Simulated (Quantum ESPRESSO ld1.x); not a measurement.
All-electron atom: the californium ion Cf27+ in [Xe] 4f14 5d3. Calculated with ld1.x of Quantum ESPRESSO 7.5: scalar-relativistic Kohn-Sham, revPBE, spin-unpolarised, spherical densities, point nucleus.

Radial electron density D(r) = 4 pi r^2 rho(r):

```
   r/bohr * D(r) (the largest magnitude, 196, reaches the edge; | marks zero)
0.0005867 |    *
0.0006776 |    *
0.0007763 |      *
0.0008894 |       *
 0.001027 |        *
 0.001177 |          *
 0.001348 |            *
 0.001557 |              *
 0.001784 |                *
 0.002044 |                  *
  0.00236 |                     *
 0.002704 |                        *
 0.003123 |                           *
 0.003578 |                              *
 0.004099 |                                 *
 0.004734 |                                   *
 0.005424 |                                     *
 0.006214 |                                       *
 0.007176 |                                        *
 0.008222 |                                       *
  0.00942 |                                       *
  0.01088 |                                     *
  0.01246 |                                    *
  0.01428 |                                  *
  0.01649 |                                  *
  0.01889 |                                    *
  0.02165 |                                       *
    0.025 |                                           *
  0.02864 |                                                *
  0.03281 |                                                    *
  0.03789 |                                                      *
  0.04341 |                                                     *
  0.05014 |                                                 *
  0.05744 |                                             *
  0.06581 |                                          *
    0.076 |                                           *
  0.08708 |                                               *
  0.09976 |                                                   *
   0.1152 |                                                    *
    0.132 |                                               *
   0.1512 |                                        *
   0.1747 |                                  *
   0.2001 |                                 *
   0.2292 |                                    *
   0.2647 |                                      *
   0.3033 |                                   *
   0.3475 |                            *
   0.4013 |                   *
   0.4598 |             *
   0.5268 |          *
   0.6084 |        *
    0.697 |      *
    0.805 |   *
   0.9222 | *
    1.057 |*
     1.22 *
    1.398 *
    1.602 *
     1.85 *
```

D(r) has 4 maxima, at r = 0.00747, 0.0385, 0.109, 0.265 bohr, and minima at 0.0156, 0.0680, 0.191 bohr, inside which lie 1.82, 10.71, 30.18 electrons.

Run time: the run behind this took 0.84 s of wall time on one thread of Intel Xeon at 2.6 GHz. The host was shared with other jobs, which can slow a run.
